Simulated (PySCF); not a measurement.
From one molecule to another.

First species: C6H16NPSi.
InChI=1S/C6H16NPSi/c1-7-8(6-9)4-2-3-5-8/h2-6H2,1,9H3

Second species: C₇H₉NOS.
SMILES with atom numbers: `[CH:1]#[C:2][C@@H:3]1[CH2:4][NH:5][C:6](=[O:7])[C@@H:8]1[S:9][CH3:10]` (hydrogens: H11 on C1; H12 on C3; H13, H14 on C4; H15 on N5; H16 on C8; H17, H18, H19 on C10)

Levels: PBE0/pcSseg-1 for HOMO energy, LUMO energy and HOMO–LUMO gap. Geometries: GFN2-xTB. Each species is one conformer at its optimised geometry, gas phase, non-relativistic unless stated. Electronic properties by PySCF.

Values for the first species:

* HOMO energy: -5.66 eV
* LUMO energy: 0.80 eV
* HOMO–LUMO gap: 6.46 eV

(1) Estimate the same properties for the second species, and the change in each.

## Answers

(1) 
| property | first | second | second less first |
| --- | --- | --- | --- |
| HOMO energy | -5.66 eV | -6.38 eV | -0.72 eV |
| LUMO energy | 0.80 eV | 0.09 eV | -0.71 eV |
| HOMO–LUMO gap | 6.46 eV | 6.47 eV | +0.01 eV |

Of two timed runs behind this (PBE0/pcSseg-1 NMR shielding; inputs of 19 to 25 atoms), the shorter took 46 s of wall time and the longer 55 s, on one thread of AMD EPYC 9R14 or Arm Neoverse V1. The hosts were shared with other jobs.
